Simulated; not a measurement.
Two members of one family (Series SnHMe2X), computed with an electronic-structure code in the gas phase; def2 core potentials for Sn, no spin–orbit coupling. The two geometries come from different levels. Binding counts from free atoms in the multiplicity of their measured ground term, without zero-point energy. A dash marks a value that wasn't run or was left out as unsound. The structures are stationary points that may keep the symmetry of their start. Remarks come from the PBE and PBE0 runs and from stability tests at other levels; not every state was tested. HOMO above LUMO (over both spins in singlets and doublets, within one spin in higher multiplets; at PBE or PBE0), or a gap under 0.15 eV within one spin, warns that the state may not be the lowest or that an electron is smeared out.

First: SnHMe2(nBu) (singlet, charge 0, r2SCAN-D4/def2-SVP geometry).

Cartesian coordinates in Å:
```
Sn -0.312 1.810 -0.259
H -2.027 1.983 -0.393
C 0.458 3.274 1.132
H 0.240 4.292 0.777
H 1.548 3.162 1.231
H -0.001 3.142 2.123
C 0.589 2.116 -2.202
H 0.217 1.372 -2.923
H 1.682 2.018 -2.127
H 0.351 3.121 -2.582
C 0.149 -0.200 0.426
C -0.433 -1.295 -0.470
C -0.032 -2.721 -0.070
C -0.514 -3.144 1.313
H 1.250 -0.283 0.474
H -0.219 -0.290 1.462
H -1.538 -1.223 -0.475
H -0.119 -1.127 -1.517
H -0.429 -3.423 -0.826
H 1.070 -2.811 -0.122
H -0.251 -4.192 1.526
H -0.071 -2.527 2.109
H -1.611 -3.054 1.396
```

```csv
level,HOMO (eV),LUMO (eV),gap (eV),vertical IE (eV),vertical triplet (eV),binding per atom (eV)
PBE-D4/def2-SVP,-6.12,0.29,6.42,–,–,3.91
PBE-D4/def2-TZVP,-6.18,-0.15,6.03,8.74,5.93,3.89
r2SCAN-D4/def2-TZVP,-6.39,0.36,6.75,–,6.14,3.85
PBE0-D4/def2-SVP,-7.31,1.19,8.50,–,–,3.88
PBE0-D4/def2-TZVP,-7.32,0.67,7.98,9.00,6.31,3.86
```

Remarks: gap within one spin near zero at PBE or PBE0 (+1 doublet).

Second: SnHMe2(OSiMe3) (singlet, charge 0, PBE-D4/def2-SVP geometry).

```xyz
24

Sn    1.370   -1.297   -0.202
H     0.332   -2.175   -1.294
C     3.245   -0.716   -1.108
H     3.047   -0.168   -2.047
H     3.865   -1.608   -1.326
H     3.789   -0.053   -0.407
C     1.588   -2.285    1.710
H     0.588   -2.489    2.137
H     2.148   -1.620    2.396
H     2.139   -3.239    1.595
O     0.471    0.462    0.215
Si   -1.114    0.960   -0.035
C    -1.454    1.146   -1.888
C    -1.315    2.625    0.828
C    -2.324   -0.304    0.693
H    -2.484    1.516   -2.079
H    -1.345    0.174   -2.415
H    -0.745    1.863   -2.350
H    -0.595    3.366    0.423
H    -2.340    3.030    0.695
H    -1.121    2.529    1.917
H    -2.223   -1.292    0.196
H    -2.144   -0.447    1.779
H    -3.378    0.023    0.567
```

Q: Estimate how these quantities change from the first to the second (second minus first).

A: 
```json
{"level": "PBE-D4/def2-SVP", "Δ HOMO (eV)": "0.31", "Δ LUMO (eV)": "-0.74", "Δ gap (eV)": "-1.05", "Δ vertical IE (eV)": "–", "Δ vertical triplet (eV)": "–", "Δ binding per atom (eV)": "-0.02"}
{"level": "PBE-D4/def2-TZVP", "Δ HOMO (eV)": "0.17", "Δ LUMO (eV)": "-0.62", "Δ gap (eV)": "-0.79", "Δ vertical IE (eV)": "-0.26", "Δ vertical triplet (eV)": "-0.65", "Δ binding per atom (eV)": "0.00"}
{"level": "r2SCAN-D4/def2-TZVP", "Δ HOMO (eV)": "0.08", "Δ LUMO (eV)": "-0.78", "Δ gap (eV)": "-0.86", "Δ vertical IE (eV)": "–", "Δ vertical triplet (eV)": "-0.53", "Δ binding per atom (eV)": "0.01"}
{"level": "PBE0-D4/def2-SVP", "Δ HOMO (eV)": "0.05", "Δ LUMO (eV)": "-0.70", "Δ gap (eV)": "-0.74", "Δ vertical IE (eV)": "–", "Δ vertical triplet (eV)": "–", "Δ binding per atom (eV)": "-0.03"}
{"level": "PBE0-D4/def2-TZVP", "Δ HOMO (eV)": "-0.07", "Δ LUMO (eV)": "-0.51", "Δ gap (eV)": "-0.44", "Δ vertical IE (eV)": "-0.04", "Δ vertical triplet (eV)": "-0.47", "Δ binding per atom (eV)": "-0.01"}
```

Remarks: gap within one spin near zero at PBE or PBE0 (+1 doublet).

Wall times: PBE-D4/def2-SVP single point (3 runs, 23 to 24 atoms), 2.1 to 9 s each on 2 to 4 threads, plus one NVIDIA H100 GPU for one of the runs; PBE0-D4/def2-SVP single point (3 runs, 23 to 24 atoms), 2.5 to 25 s each on 2 to 4 threads, plus one NVIDIA H100 GPU for one of the runs; PBE-D4/def2-TZVP single point (6 runs, 23 to 24 atoms), 4.6 to 21 s each on 2 to 4 threads, plus one NVIDIA H100 GPU for 3 of the runs; PBE-D4/def2-SVP relaxation (24 atoms), 12 s on one NVIDIA H100 GPU, with 2 threads; r2SCAN-D4/def2-TZVP single point (4 runs, 23 to 24 atoms), 4.5 to 40 s each on 2 to 4 threads, plus one NVIDIA H100 GPU for 2 of the runs; PBE0-D4/def2-TZVP single point (6 runs, 23 to 24 atoms), 3.4 to 78 s each on 2 to 4 threads, plus one NVIDIA H100 GPU for 3 of the runs; r2SCAN-D4/def2-SVP relaxation (23 atoms), 2 min on 4 threads. They ran on 2 to 4 threads of AMD EPYC 7R13 or Intel Xeon at 2.5 GHz, plus one NVIDIA H100 GPU for 11 of the runs. Launch command of the longest: `dft run in.yaml --threads 4 --pin off --events-out ev --progress --plain --max-ram 4787MiB`. This isn't a like-for-like benchmark. The hosts and some GPUs were shared, and the program was a development build.
